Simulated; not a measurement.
Species: Th44+. Configuration: [Kr] 4d10 (the NIST ground configuration).

Method: scalar-relativistic Kohn-Sham, PBEsol, spin-polarised, spherical densities, point nucleus; computed with a radial shooting solver on a logarithmic mesh with Libxc functionals.

Energy parts (eV):
part                       energy
total                  -686233.72
kinetic                 806210.92
electron-nucleus      -1639098.43
Hartree                 156617.24
exchange-correlation     -9963.45

Orbitals (lengths in bohr, moments of r in powers of bohr; r(max) is where P^2 peaks):
orbital  occ.  eigenvalue (eV)    r(max)  <1/r>
1s          2        -111987.6  0.008439  118.3
2s          2        -22366.00   0.04993  27.84
2p          6        -19029.75   0.04244  23.48
3s          2        -7055.831    0.1409  10.34
3p          6        -6121.051    0.1430  9.117
3d         10        -5296.403    0.1167  8.472
4s          2        -3035.012    0.3042  4.826
4p          6        -2702.527    0.3201  4.347
4d         10        -2378.852    0.3164  4.032
4f          0        -2072.310    0.2624  3.776
5s          0        -1664.069    0.5607  2.674
5p          0        -1520.548    0.5944  2.459

The highest occupied level is 4d at -2378.9 eV. The density falls to 0.001 e/bohr^3 at r = 0.93 bohr. Summed over all electrons, <r^2> = 2.673 bohr^2, which gives a Langevin (diamagnetic) susceptibility term of -2.12 x 10^-6 cm^3/mol.

Cost: the calculation behind this took 0.19 s on one thread (processor not recorded).
